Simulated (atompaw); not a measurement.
# Building the PAW (atompaw) potential for Eu (Z = 63) (PBE, scalar-relativistic).

atompaw 4.2.0.5 input, output lines left out:

```
Eu 63
GGA-PBE scalarrelativistic loggrid 2001 logderivrange -6 5 276
6 6 5 4 0 0
6 0 0
6 1 0
5 2 0
4 3 7
0 0 0
c
c
c
c
v
v
c
c
c
v
v
c
c
v
v
3
3.00 2.40 2.85 2.90
n
n
y
-0.35
n
y
-0.65
n
bloechl besselshape
4 0 vpsmatchnc
```

Problem. Does this generation succeed?

Solution. No. atompaw 4.2.0.5 stopped with "atompaw: terminating projector 1000": the iteration for the Blöchl projector did not settle.

Timing: the atompaw run behind this lasted 5.2 s of wall time on one thread (processor not recorded).
